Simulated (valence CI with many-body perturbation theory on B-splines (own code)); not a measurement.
# Forbidden lines of Db XXV

Calculated by relativistic CI+MBPT: three valence electrons over a frozen Dirac-Fock core [Xe] 4f14 5d10, a basis of 8 s, 8 p, 9 d, 9 f, 6 g, 3 h, 2 i functions for each j, with the one-electron correlation potential Σ1, the two-electron term Σ2, the three-electron term Σ3, Breit, model QED; selected CI, second order for the rest (own B-spline code, finite nucleus).

No measured levels were compared; by estimate terms of the open shell hold to a few per cent of their energy, and close levels can change places; configurations with another count of f electrons can be misplaced by thousands of cm⁻¹. Core correlation moves these levels by up to 13000 cm⁻¹, and in measured spectra 5 to 20 % of such shifts remained as error; rates that hang on mixing are uncertain with them. The start configuration was taken from a lighter ion of the sequence.

Lines 1 to 41 of 41 in falling wavelength, among levels below 238980 cm⁻¹, chosen from the decays that carry over 1 % of a level's rate. Wavelengths and rates use the calculated energies, so an error of 2000 cm⁻¹ moves a line at 9883 Å by 20 % and its rate by three times that or more. Electric multipoles are in the length gauge, E1 and E2 with the static RPA response of the core. Weak lines are less certain than strong ones. Lines between different terms over intervals too small for the method are left out, as are lines whose strength nearly cancels. The highest levels of a list are the least certain.

Levels are named by their leading jj configuration (3d3/2^4 stands for four electrons in 3d with j = 3/2), which in mixed levels can hold well under half, so a name can repeat and another be missing. Letters in brackets count levels of one name in rising energy.

```
λ vac (Å)                        Upper                        Lower  Type   A (s⁻¹)  Branch %
    12480           (5f5/2^2 6s) J=9/2           (5f5/2^2 6s) J=7/2    M1  1.30e+01     100.0
     9883  (5f5/2 5f7/2 6s) J=11/2 [b]      (5f5/2 5f7/2 6s) J=13/2    M1  6.06e+00       3.8
     5339       (5f5/2^2 5f7/2) J=13/2   (5f5/2^2 5f7/2) J=11/2 [a]    M1  1.58e+02       1.4
     5194       (5f5/2 5f7/2 6s) J=1/2   (5f5/2 5f7/2 6s) J=3/2 [a]    M1  6.23e+01       6.4
     5088  (5f5/2 5f7/2 6s) J=11/2 [b]   (5f5/2 5f7/2 6s) J=9/2 [b]    M1  2.48e+01      15.6
     4700          (5f7/2^2 6s) J=13/2  (5f5/2 5f7/2 6s) J=11/2 [b]    M1  3.05e+01       2.2
     4576      (5f5/2 5f7/2 6s) J=13/2  (5f5/2 5f7/2 6s) J=11/2 [a]    M1  2.11e+02     100.0
     4236       (5f5/2 5f7/2^2) J=17/2       (5f5/2 5f7/2^2) J=15/2    M1  8.22e+01      12.5
     3681   (5f5/2 5f7/2 6s) J=7/2 [a]           (5f5/2^2 6s) J=5/2    M1  4.18e+02       2.4
     3497  (5f5/2 5f7/2 6s) J=11/2 [b]   (5f5/2 5f7/2 6s) J=9/2 [a]    M1  5.29e+01      33.3
     3439          (5f7/2^2 6s) J=11/2  (5f5/2 5f7/2 6s) J=11/2 [b]    M1  1.66e+02       8.4
     3404       (5f5/2 5f7/2^2) J=15/2       (5f5/2^2 5f7/2) J=15/2    M1  4.09e+02      12.4
     3185          (5f7/2^2 6s) J=13/2      (5f5/2 5f7/2 6s) J=13/2    M1  2.10e+02      15.2
     3046           (5f5/2^2 6s) J=1/2           (5f5/2^2 6s) J=5/2    E2  3.68e-01       8.3
     2955  (5f5/2 5f7/2 6s) J=11/2 [a]           (5f5/2^2 6s) J=9/2    M1  1.11e+03     100.0
     2873   (5f5/2^2 5f7/2) J=11/2 [a]              (5f5/2^3) J=9/2    M1  1.36e+03      12.4
     2660             (5f7/2^3) J=15/2       (5f5/2 5f7/2^2) J=15/2    M1  6.74e+02       1.0
     2647       (5f5/2 5f7/2 6s) J=1/2           (5f5/2^2 6s) J=1/2    M1  3.81e+02      39.1
     2564           (5f5/2^2 6s) J=1/2           (5f5/2^2 6s) J=3/2    M1  3.35e+00      75.4
     2564           (5f5/2^2 6s) J=1/2           (5f5/2^2 6s) J=3/2    E2  7.25e-01      16.3
     2421       (5f5/2 5f7/2^2) J=15/2       (5f5/2^2 5f7/2) J=13/2    M1  6.57e+02      20.0
     2375           (5f7/2 6s^2) J=7/2           (5f5/2 6s^2) J=5/2    M1  8.65e+02      99.0
     2366   (5f5/2 5f7/2 6s) J=5/2 [a]           (5f5/2^2 6s) J=3/2    M1  8.30e+02       1.1
     2211   (5f5/2 5f7/2 6s) J=9/2 [a]           (5f5/2^2 6s) J=7/2    M1  9.27e+02      12.3
     2167   (5f5/2 5f7/2 6s) J=9/2 [b]           (5f5/2^2 6s) J=9/2    M1  3.63e+02       3.7
     2119   (5f5/2 5f7/2^2) J=13/2 [a]   (5f5/2^2 5f7/2) J=11/2 [a]    M1  2.09e+03       4.2
     2084    (5f5/2^2 5f7/2) J=9/2 [a]              (5f5/2^3) J=9/2    M1  9.49e+02       1.4
     2052          (5f7/2^2 6s) J=11/2   (5f5/2 5f7/2 6s) J=9/2 [b]    M1  5.99e+02      30.4
     1983             (5f7/2^3) J=15/2   (5f5/2 5f7/2^2) J=13/2 [a]    M1  1.79e+03       2.7
     1944   (5f5/2 5f7/2 6s) J=5/2 [b]           (5f5/2^2 6s) J=5/2    M1  7.37e+02       3.9
     1887       (5f5/2 5f7/2^2) J=17/2       (5f5/2^2 5f7/2) J=15/2    M1  5.74e+02      87.4
     1878          (5f7/2^2 6s) J=13/2  (5f5/2 5f7/2 6s) J=11/2 [a]    M1  1.14e+03      82.6
     1846   (5f5/2 5f7/2 6s) J=9/2 [b]           (5f5/2^2 6s) J=7/2    M1  5.68e+02       5.8
     1734          (5f7/2^2 6s) J=11/2   (5f5/2 5f7/2 6s) J=9/2 [a]    M1  1.00e+03      50.8
     1638          (5f7/2^2 6s) J=11/2  (5f5/2 5f7/2 6s) J=11/2 [a]    M1  8.42e+01       4.3
     1519  (5f5/2 5f7/2 6s) J=11/2 [b]           (5f5/2^2 6s) J=9/2    M1  3.66e+01      23.0
     1446           (5f7/2^2 6s) J=1/2       (5f5/2 5f7/2 6s) J=1/2    M1  1.40e+03      10.7
     1302       (5f5/2 5f7/2 6s) J=1/2           (5f5/2^2 6s) J=3/2    M1  1.55e+02      16.0
     1268           (5f7/2^2 6s) J=1/2   (5f5/2 5f7/2 6s) J=3/2 [b]    M1  1.99e+03      15.2
     1131           (5f7/2^2 6s) J=1/2   (5f5/2 5f7/2 6s) J=3/2 [a]    M1  1.46e+03      11.2
     1054          (5f7/2^2 6s) J=11/2           (5f5/2^2 6s) J=9/2    M1  3.09e+01       1.6
```

The run behind this took 2.9 min of wall time on one thread of Arm Neoverse V1. The host was shared with other jobs.
